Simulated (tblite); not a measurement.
Species: C2H8O5SSi.
SMILES with atom numbers: `[CH3:1][O:2][SiH2:3][O:4][CH2:5][S:6](=[O:7])(=[O:8])[OH:9]` (hydrogens: H10, H11, H12 on C1; H13, H14 on Si3; H15, H16 on C5; H17 on O9)

Geometry (GFN2-xTB, Å), atoms numbered from 1 in this order:
```
atom  x, y, z in Å
C1     3.2382   -0.3751   -0.3487
O2     2.1202    0.3370    0.0717
Si3    0.5966   -0.1920    0.0033
O4    -0.0431    1.1801    0.6034
C5    -1.3582    1.4282    0.7373
S6    -2.2219   -0.0866    1.2169
O7    -3.6246    0.1770    1.3530
O8    -1.5489   -0.7558    2.2741
O9    -2.0649   -0.9512   -0.1403
H10    3.3174   -1.3265    0.1806
H11    4.1236    0.2268   -0.1453
H12    3.1791   -0.5841   -1.4190
H13    0.1814   -0.3852   -1.3926
H14    0.4243   -1.3998    0.7913
H15   -1.5479    2.1550    1.5299
H16   -1.8441    1.7383   -0.1925
H17   -2.9340   -1.1739   -0.4836
```

Calculated harmonic vibrations of the isolated species, GFN2-xTB (tblite), most abundant isotopes, no scaling. Errors from tens to a few hundred cm⁻¹ against measured bands are possible. Modes of hydrogen on silicon can be 10 to 20 % off. One conformer, not necessarily the lowest.

Harmonic wavenumbers (cm⁻¹): 67.8, 75.3, 92.9, 113.3, 117.5, 135.1, 163.0, 177.8, 216.7, 261.2, 292.2, 370.5, 419.6, 437.4, 518.7, 575.3, 680.9, 700.1, 746.9, 774.6, 802.1, 813.7, 834.3, 847.3, 882.5, 1123.4, 1138.7, 1143.8, 1160.5, 1179.6, 1196.9, 1248.0, 1297.9, 1418.2, 1432.1, 1480.0, 1492.9, 2212.8, 2369.4, 2909.7, 2950.8, 2950.8, 2966.8, 2994.9, 3569.0.

A = 3343, B = 632.6, C = 611.0 MHz; mass 171.986 u (most abundant isotopes); point group C1, symmetry number 1.

**Question.** Zero-point energy?

**Answer.** ½Σν̃ = 24676 cm⁻¹ = 295.19 kJ/mol.

**Question.** Give the ideal-gas entropy at 200 K and 1 bar in the rigid-rotor, harmonic-oscillator model (classical rotation).

**Answer.** Translation 164.75, rotation 120.12, vibration 105.33: S = 390.2 J/(mol K).

**Question.** And Cp and H(200 K) − H(0)?

**Answer.** Cp = 142.31 J/(mol K), of which vibrations give 109.05 (their classical limit is 45 R = 374.2); H(200 K) − H(0) = 18.35 kJ/mol without the zero-point energy, 11.70 from vibrations.

**Question.** What must be added to the electronic energy to get the Gibbs energy at 200 K and 1 bar?

**Answer.** ZPE + [H(200 K) − H(0)] − T·S = 295.19 + 18.35 − 78.04 = 235.50 kJ/mol.

**Question.** Blend soft modes into free rotors: weight 1/[1 + (100 cm⁻¹/ν̃)⁴] for the oscillator and the rest for a rotor with moment μB/(μ + B), μ = h/(8π²ν), B = 10⁻⁴⁴ kg m². What vibrational entropy results?

**Answer.** 101.17 J/(mol K) in place of 105.33, which changes −T·S at 200 K by +0.83 kJ/mol.

**Question.** How do the functions run with temperature in this model?

**Answer.** 
| T (K) | S (J/(mol K)) | Cp (J/(mol K)) | H − H(0) (kJ/mol) | G − H(0) (kJ/mol) | ln q(vib) |
| --- | --- | --- | --- | --- | --- |
| 150 | 352.4 | 121.1 | 11.76 | -41.11 | 3.85 |
| 250 | 424.2 | 162.9 | 25.98 | -80.07 | 7.36 |
| 298.15 | 454.5 | 181.9 | 34.28 | -101.23 | 8.98 |
| 400 | 513.2 | 217.8 | 54.70 | -150.56 | 12.24 |
| 600 | 612.0 | 269.4 | 103.80 | -263.39 | 18.14 |
| 900 | 730.9 | 316.1 | 192.27 | -465.56 | 25.94 |

q(vib) and H(0) count from the zero-point level.

Hindered rotation and anharmonicity are outside this model. Other conformers, if any are populated, would add a mixing term that is left out. The structure is chiral; the term R ln 2 for an equal mix with its mirror image is left out.

The GFN2-xTB harmonic vibrations run behind this (17 atoms in its input) took 0.47 s of wall time on one thread of AMD EPYC 9B45. The host was shared with other jobs, which can slow a run.
